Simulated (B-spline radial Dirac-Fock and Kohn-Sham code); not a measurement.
## Compton profile of Cf⁹⁶⁺

System: the Cf⁹⁶⁺ ion, configuration 1s2.

Level of theory: the impulse approximation on Dirac-Fock orbitals of the configuration average with a finite nucleus; an atomic code on a B-spline grid. pz is in atomic units of momentum; subshell profiles are per electron, for a selection of subshells; open shells are spread over both j values by their weights.

```tsv
pz	J total	J 1s1/2
0	0.01331	0.00665
3	0.01328	0.00664
4	0.01326	0.00663
5	0.01323	0.00662
7	0.01316	0.00658
10	0.01301	0.00651
15	0.01266	0.00633
20	0.01219	0.00609
30	0.01098	0.00549
40	0.009569	0.00478
60	0.006764	0.00338
100	0.002990	0.00150
```

J(0) = 0.01331. The 1s1/2 subshell gives the largest part, 100 %.

Mean momentum ⟨p⟩ by subshell (a.u.): 1s1/2 127.

Values without a named source are computed, but for edge energies of neutral atoms, which are taken from tables.
